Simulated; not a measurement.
Results at the PBE0-D4/def2-TZVP geometry: HOMO–LUMO gap (PBE0/def2-TZVPP) 6.81 eV; HOMO energy (PBE/def2-TZVPP) -6.49 eV; HOMO–LUMO gap (B3LYP/def2-TZVPP) 6.46 eV.

Each molecule was computed in one conformer, which needn't be the lowest.

Task: Which molecule gave them?
A. `S[SiH](Cl)Cl`
B. `O[Si](F)([SiH3])[SiH3]`
C. `F[SiH]([SiH3])O[SiH3]`
D. `C#C[SiH](F)F`

Result: B. The others give `C#C[SiH](F)F`: 8.21, -7.76, 7.73; `F[SiH]([SiH3])O[SiH3]`: 7.67, -6.89, 7.30; `S[SiH](Cl)Cl`: 7.91, -6.83, 7.41.

B3LYP here is the variant with VWN-RPA as its local correlation; programs differ in this.

Wall times of runs on species here: PBE0-D4/def2-TZVP vibrational analysis (4 runs), 67 s to 3.5 min each. They ran on 2 to 4 threads of Arm Neoverse V1 or Intel Xeon Platinum 8581C (where recorded). Some shared hosts; development build.
